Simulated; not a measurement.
Values are calculated unless marked as measured or tabulated.
All-electron atom: the einsteinium ion Es2+ in [Rn] 5f11.

Level of theory: scalar-relativistic Kohn-Sham, exchange-only PBE, spin-polarised, spherical densities, finite nucleus; open shells are filled with parallel spins first (spin-orbit coupling, left out, can overturn this in heavy ions); Fermi nuclear charge, rms radius 5.85 fm (estimated from 0.836 A^(1/3) + 0.57 fm) (a radial shooting solver on a logarithmic mesh with Libxc functionals).

Energy parts (eV):
part                   energy
total              -919407.61
kinetic            1117441.76
electron-nucleus  -2359650.89
Hartree             337317.36
exchange            -14515.83

Orbitals (lengths in bohr, moments of r in powers of bohr; r(90%) holds 90 % of the orbital's charge):
\begin{tabular}{lrrrrrr}
orbital & occ. & eigenvalue (eV) & <r> & <r^4> & <1/r> & r(90%) \\ \hline
1s down & 1 & -139002.4 & 0.01220 & 1.312e-07 & 140.8 & 0.0228 \\
1s up & 1 & -139002.4 & 0.01220 & 1.312e-07 & 140.8 & 0.0228 \\
2s up & 1 & -26761.75 & 0.05115 & 0.00001728 & 33.26 & 0.0802 \\
2s down & 1 & -26761.74 & 0.05115 & 0.00001728 & 33.26 & 0.0802 \\
2p up & 3 & -21616.84 & 0.04873 & 0.00001707 & 26.56 & 0.0799 \\
2p down & 3 & -21616.83 & 0.04873 & 0.00001707 & 26.56 & 0.0799 \\
3s up & 1 & -6921.624 & 0.1322 & 0.0006077 & 12.16 & 0.195 \\
3s down & 1 & -6921.214 & 0.1322 & 0.0006077 & 12.16 & 0.195 \\
3p up & 3 & -5517.124 & 0.1382 & 0.0007702 & 10.31 & 0.207 \\
3p down & 3 & -5516.687 & 0.1382 & 0.0007702 & 10.31 & 0.207 \\
3d up & 5 & -4432.066 & 0.1262 & 0.0006015 & 9.474 & 0.195 \\
3d down & 5 & -4431.722 & 0.1262 & 0.0006014 & 9.474 & 0.195 \\
4s up & 1 & -1845.172 & 0.2841 & 0.01183 & 5.332 & 0.406 \\
4s down & 1 & -1844.908 & 0.2841 & 0.01183 & 5.331 & 0.406 \\
4p up & 3 & -1387.694 & 0.3093 & 0.01710 & 4.593 & 0.446 \\
4p down & 3 & -1387.476 & 0.3093 & 0.01709 & 4.593 & 0.446 \\
4d up & 5 & -974.4783 & 0.3197 & 0.02104 & 4.144 & 0.472 \\
4d down & 5 & -974.2311 & 0.3197 & 0.02103 & 4.144 & 0.471 \\
4f up & 7 & -553.9255 & 0.3101 & 0.02165 & 3.805 & 0.476 \\
4f down & 7 & -553.5281 & 0.3100 & 0.02162 & 3.805 & 0.476 \\
5s up & 1 & -432.1619 & 0.5782 & 0.1948 & 2.460 & 0.814 \\
5s down & 1 & -430.8604 & 0.5776 & 0.1940 & 2.464 & 0.814 \\
5p up & 3 & -286.1000 & 0.6553 & 0.3302 & 2.094 & 0.930 \\
5p down & 3 & -284.4288 & 0.6545 & 0.3287 & 2.097 & 0.929 \\
5d up & 5 & -145.5980 & 0.7584 & 0.6416 & 1.756 & 1.10 \\
5d down & 5 & -143.6414 & 0.7575 & 0.6402 & 1.759 & 1.10 \\
6s up & 1 & -72.0919 & 1.275 & 4.775 & 1.041 & 1.81 \\
6s down & 1 & -70.3232 & 1.281 & 4.891 & 1.035 & 1.83 \\
6p up & 3 & -38.4479 & 1.619 & 13.33 & 0.7977 & 2.35 \\
6p down & 3 & -37.2050 & 1.636 & 14.00 & 0.7883 & 2.38 \\
5f up & 7 & -18.6689 & 1.140 & 5.939 & 1.180 & 1.84 \\
5f down & 4 & -16.7912 & 1.163 & 6.944 & 1.167 & 1.90 \\
\end{tabular}

The highest occupied level is 5f down at -16.791 eV. The spin density at the nucleus is -10.98 e/bohr^3 (1s 0.01, 2s -1.92, 3s -14.37, 4s 13.39, 5s -50.69, 6s 42.59). Summed over all electrons, <r^2> = 53.77 bohr^2, which gives a Langevin (diamagnetic) susceptibility term of -42.6 x 10^-6 cm^3/mol.

Timing: the calculation behind this needed 0.44 s (wall time) on one thread (processor not recorded).
